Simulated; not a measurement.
```yaml
crystal:
  periodic: [false, false, false]
  atoms:
    - {symbol: Cr, position_ang: [-0.450609, 0.546328, -0.776581]}
    - {symbol: C, position_ang: [0.753928, -0.221208, 0.981942]}
    - {symbol: O, position_ang: [1.954602, -0.834185, 1.037537]}
    - {symbol: C, position_ang: [2.017867, -2.239003, 0.817464]}
    - {symbol: C, position_ang: [0.788610, 1.207806, 0.950634]}
    - {symbol: C, position_ang: [-0.425837, 1.942477, 0.906849]}
    - {symbol: C, position_ang: [-1.685406, 1.277838, 0.903619]}
    - {symbol: C, position_ang: [-1.705234, -0.141786, 0.862404]}
    - {symbol: C, position_ang: [-0.498120, -0.902734, 0.913898]}
    - {symbol: H, position_ang: [3.090107, -2.504907, 0.844023]}
    - {symbol: H, position_ang: [1.600932, -2.507608, -0.176614]}
    - {symbol: H, position_ang: [1.485257, -2.804620, 1.612785]}
    - {symbol: H, position_ang: [1.766091, 1.706256, 0.934420]}
    - {symbol: H, position_ang: [-0.387220, 3.039974, 0.856183]}
    - {symbol: H, position_ang: [-2.619346, 1.850880, 0.838560]}
    - {symbol: H, position_ang: [-2.664700, -0.672466, 0.781563]}
    - {symbol: H, position_ang: [-0.545505, -1.996898, 0.868638]}
    - {symbol: C, position_ang: [0.883594, -0.166370, -1.802431]}
    - {symbol: O, position_ang: [1.744481, -0.643949, -2.434746]}
    - {symbol: C, position_ang: [-0.471201, 2.015492, -1.863354]}
    - {symbol: O, position_ang: [-0.488526, 2.961345, -2.550074]}
    - {symbol: C, position_ang: [-1.674753, -0.213698, -1.899281]}
    - {symbol: O, position_ang: [-2.469013, -0.698954, -2.607458]}
basis:
  gaussian: {orbitals: "6-31G*", nuclear_model: gaussian}
hamiltonian: {xc: {name: B97M-V}}
scf: {lower_state_search: off}
output: {forces: true}
```

```sh
$ dft run in.yaml --threads 4 --pin off --events-out ev --progress --plain --max-ram 9574MiB
```

It prints (some lines left out):

```
Functional definition: B97M-V
2883 factors; their error is unknown
mean field evaluation 1: about -47088.5726 eV, gradient 7.9e1 eV
mean field evaluation 2: about -47006.5431 eV, gradient 1.9e2 eV
mean field evaluation 4: about -47060.5502 eV, gradient 1.7e2 eV
mean field evaluation 8: about -47100.7284 eV, gradient 8.9e-4 eV
mean field -47100.72835094 eV, -1730.9198408768 hartree, gradient 2.2e-6 eV, S^2 0.000000; 0 other end points of the search recorded, 0 dependent functions left out
reference -47100.72846315 eV, -1730.9198450004 hartree; 62, 62 occupied and 200, 200 virtual orbitals, 2883 factors
Total energy: -47100.72846315 eV, -1730.9198450004 hartree
Atom 0 at    -0.450609     0.546328    -0.776581 Å, force     0.002368     0.006216     0.506967 eV/Å
Atom 1 at     0.753928    -0.221208     0.981942 Å, force    -0.549169     0.103933     0.017898 eV/Å
Atom 2 at     1.954602    -0.834185     1.037537 Å, force    -0.076357     0.090220    -0.067658 eV/Å
Atom 3 at     2.017867    -2.239003     0.817464 Å, force    -0.053585    -0.507736    -0.123515 eV/Å
Atom 4 at     0.788610     1.207806     0.950634 Å, force     0.054047    -0.152577    -0.046445 eV/Å
Atom 5 at    -0.425837     1.942477     0.906849 Å, force    -0.018227    -0.072518     0.001300 eV/Å
Atom 6 at    -1.685406     1.277838     0.903619 Å, force     0.052367    -0.048507    -0.034330 eV/Å
Atom 7 at    -1.705234    -0.141786     0.862404 Å, force     0.020692     0.086455    -0.010163 eV/Å
Atom 8 at    -0.498120    -0.902734     0.913898 Å, force     0.118240     0.048109    -0.037422 eV/Å
Atom 9 at     3.090107    -2.504907     0.844023 Å, force    -0.616957     0.254522    -0.001185 eV/Å
Atom 10 at     1.600932    -2.507608    -0.176614 Å, force     0.204015     0.186519     0.515683 eV/Å
Atom 11 at     1.485257    -2.804620     1.612785 Å, force     0.265138     0.350494    -0.401017 eV/Å
Atom 12 at     1.766091     1.706256     0.934420 Å, force    -0.538517    -0.257907     0.005892 eV/Å
Atom 13 at    -0.387220     3.039974     0.856183 Å, force    -0.013985    -0.622743     0.001053 eV/Å
Atom 14 at    -2.619346     1.850880     0.838560 Å, force     0.521518    -0.318971     0.029385 eV/Å
Atom 15 at    -2.664700    -0.672466     0.781563 Å, force     0.543139     0.295587     0.023517 eV/Å
Atom 16 at    -0.545505    -1.996898     0.868638 Å, force     0.038054     0.594378     0.019897 eV/Å
Atom 17 at     0.883594    -0.166370    -1.802431 Å, force     0.994102    -0.554377    -0.594599 eV/Å
Atom 18 at     1.744481    -0.643949    -2.434746 Å, force    -0.636875     0.346723     0.474393 eV/Å
Atom 19 at    -0.471201     2.015492    -1.863354 Å, force    -0.000915     1.067813    -0.633914 eV/Å
Atom 20 at    -0.488526     2.961345    -2.550074 Å, force     0.001162    -0.684616     0.494389 eV/Å
Atom 21 at    -1.674753    -0.213698    -1.899281 Å, force    -0.886977    -0.568221    -0.652743 eV/Å
Atom 22 at    -2.469013    -0.698954    -2.607458 Å, force     0.576722     0.357203     0.512615 eV/Å
Dipole moment:     0.021516    -0.329278     1.148600 e Å
Checks for a lower state left out: stability, starts, cluster_reference, orbital_swaps, neighbouring_geometries, increment
```

It took 41 s on 4 threads of Arm Neoverse N1 on a shared host.

The 6-31G sets use Cartesian d functions. The restricted singlet is unstable towards broken spin symmetry in Hartree–Fock (as tested in another run); at RKS B97M-V/6-31G* this wasn't settled.
